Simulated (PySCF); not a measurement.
**Heavy-atom effects in SMILES [CH3][Sn]([N]=C=O)([N]=C=O)[N]=C=O, C4H3N3O3Sn**

Geometry (Å), atoms numbered from 1 in this order:
```xyz
14

Sn    0.048    0.002    0.408
C     0.038   -0.110    2.508
H    -1.000   -0.171    2.858
H     0.522    0.789    2.912
H     0.593   -1.006    2.815
N     1.907    0.241   -0.309
C     2.687    0.240   -1.228
O     3.487    0.251   -2.076
N    -1.044    1.547   -0.277
C    -1.565    2.068   -1.233
O    -2.091    2.615   -2.118
N    -0.689   -1.657   -0.459
C    -1.205   -2.158   -1.427
O    -1.708   -2.696   -2.332
```

Calculated values (PySCF 2.14.0): GIAO shieldings, PBE0/pcSseg-1 (x2c-TZVPall-2c with s functions decontracted on Sn), gas phase, Gaussian nuclear model, PBE0-D3(BJ)/def2-SVP geometry.

Equivalent atoms are averaged.

Isotropic shieldings, scalar-relativistic X2C:
```
     atoms  σ (ppm)
       Sn1     2836
O8/O11/O14    188.6
 N6/N9/N12    216.2
        C2    189.0
C7/C10/C13     53.1
  H3/H4/H5    30.51
```

**Question.** What does spin–orbit coupling add to each value?

**Answer.** 
| atoms | place against the nearest atom past Zn | spin change | σ, full (ppm) |
| --- | --- | --- | --- |
| Sn1 | itself | +816 | 3651 |
| O8/O11/O14 | 3 bonds away | +1.2 | 189.8 |
| N6/N9/N12 | bonded | -4.0 | 212.2 |
| C2 | bonded | -2.0 | 187.0 |
| C7/C10/C13 | 2 bonds away | -1.0 | 52.0 |
| H3/H4/H5 | 2 bonds away | -0.10 | 30.41 |

Spin change: spin–orbit X2C less spin-free X2C; at a heavy nucleus it also holds the spin-dependent field terms, which shield all compounds of the element alike (a few ppm at F already). Among H and C the largest spin change is at C2 (bonded): deshielded by 2.0 ppm, so its chemical shift rises against a spin-free estimate.

**Question.** How much does spin–orbit coupling lower the total energy, and what happens to the HOMO–LUMO gap?

**Answer.** With screened-nuclear spin–orbit coupling the energy falls by 22.5 eV, nearly all of it in the cores of the heavy atoms; the gap goes from 7.20 to 7.19 eV.

Of two timed runs behind this (inputs of 14 atoms), the shorter needed 2.8 min of wall time and the longer 8.4 min, on one thread of Arm Neoverse V1. The hosts were shared with other jobs, which can slow a run.
